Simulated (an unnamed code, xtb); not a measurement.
**Isomers of C3H5F3Se in order of energy**

6 gas-phase structures of C3H5F3Se, from a drawn sample of its isomers (lower ones may exist). Each was relaxed with GFN2-xTB; where two conformers were screened, the lower at r2SCAN-D4/def2-SVP is listed:

A. `C[Se][C@H](F)C(F)F`, a singlet
B. `C[Se]CC(F)(F)F`, a singlet
C. `CC[Se]C(F)(F)F`, a singlet
D. `C[C@H]([SeH])C(F)(F)F`, a singlet
E. `FC[Se]CC(F)F`, a singlet
F. `FC(F)(F)CC[SeH]`, a singlet

**Question.** Make a reasoned guess at their ranking by r2SCAN-D4/def2-SVP single-point energy.

**Answer.** Calculated order at r2SCAN-D4/def2-SVP: F (0.0), D (2.0), B (3.1), C (9.7), A (24.3), E (25.3) kcal/mol. Less than 1 kcal/mol parts A and E, so the order within that pair means little.

Energies above the lowest of each column, in kcal/mol; the last columns are at PBE-D3(BJ)/def2-SVP geometries and were run for some of them only (a dash: not run or not comparable):

| structure | GFN2-xTB | HF/STO-3G | r2SCAN-D4/def2-SVP | PBE-D3(BJ)/def2-SVP | CCSD(T)/def2-SVP + ΔMP2/def2-TZVPP |
| --- | --- | --- | --- | --- | --- |
| F | 0.3 | 2.8 | 0.0 | 0.0 | 0.0 |
| D | 0.0 | 5.9 | 2.0 | 2.0 | 2.0 |
| B | 3.0 | 0.0 | 3.1 | 2.5 | 1.7 |
| C | 3.9 | 1.1 | 9.7 | 8.3 | 9.7 |
| A | 12.3 | 17.3 | 24.3 | – | – |
| E | 12.2 | 17.6 | 25.3 | – | – |

CCSD(T)/def2-SVP + ΔMP2/def2-TZVPP puts F lowest of those it was run on; GFN2-xTB picks D, HF/STO-3G picks B. CCSD(T)/def2-SVP + ΔMP2/def2-TZVPP orders those it was run on as F (0.0), B (1.7), D (2.0), C (9.7) kcal/mol. Less than 1 kcal/mol parts B and D, so the order within that pair means little. Flexible structures stand in one conformer each, not always the lowest. Frequencies (GFN2-xTB) were run for B, C, D, F alone. The ΔMP2 step shifts differences by up to 3.5 kcal/mol, which makes them less sure. ΔMP2 is the change of the MP2 energy from the smaller to the larger basis.

Over these structures GFN2-xTB departs from r2SCAN-D4/def2-SVP by 4.9 kcal/mol on average once a common shift is removed. The r2SCAN-D4/def2-SVP energy: about 1.7 s on a shared host (unnamed code).

Hardware used for the timed runs behind this: 4 threads of Arm Neoverse V2. The machines were shared, and the unnamed code was a development build.
